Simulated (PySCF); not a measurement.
An unknown gives this computed stick spectrum. The calculation used TDDFT wB97X-D/def2-SVPD, vertical, gas phase, core orbitals frozen in the response in PySCF 2.14.0, density-fitted response routines. Geometries: PBE0-D3(BJ)/def2-SVP, one conformer each. Relativistic effects are left out although some hold elements past zinc.

```json
{"state": "S1", "λ (nm)": "252.5", "f": "0.0024"}
{"state": "S2", "λ (nm)": "217.8", "f": "0.032"}
{"state": "S3", "λ (nm)": "189.7", "f": "0.0010"}
{"state": "S4", "λ (nm)": "183.0", "f": "0.0010"}
{"state": "S5", "λ (nm)": "182.6", "f": "0.0013"}
{"state": "S6", "λ (nm)": "180.1", "f": "0.0062"}
```

Problem. Which structure fits?
A. `C=C[C@H](F)CC`
B. `OCCCCO`
C. `[C@@H](C[SeH])(CC)C#C`

Solution. C. Its S1, at 4.91 eV, is the lowest among the candidates; the nearest of the others has S1 at 7.13 eV. S1 is HOMO→LUMO (82%). Löwdin shares by element: HOMO selenium 76%, carbon 9% or more, hydrogen 6% or more; LUMO selenium 56%, hydrogen 15% or more, carbon 8% or more (atoms not listed hold the other 20%). At the same level the other candidates give, for their lowest levels:
- `OCCCCO`: 174 nm (f 0.000); 171 nm (f 0.009); 146 nm (f 0.050); 145 nm (f 0.002); 145 nm (f 0.017); T1 6.91 eV; HOMO -9.64, LUMO 2.07 eV
- `C=C[C@H](F)CC`: 165 nm (f 0.430); 163 nm (f 0.088); 153 nm (f 0.002); 147 nm (f 0.017); 141 nm (f 0.019); HOMO -9.50, LUMO 1.95 eV

Shape of the structure used: `[CH:1]#[C:2][C@@H:3]([CH2:4][CH3:5])[CH2:6][SeH:7]`: C2–C3–C4–C5 -61°, C2–C3–C6–Se7 61°, H–Se7–C6–C3 71°.
Triplets come from the Tamm–Dancoff approximation.

Timing: 3 timed runs behind this (TDDFT wB97X-D/def2-SVPD; inputs of 15 to 17 atoms) took 33 s to 3 min of wall time each, on one thread of Intel Xeon at 2.6 GHz (where recorded). Some hosts were shared with other jobs, which can slow a run.
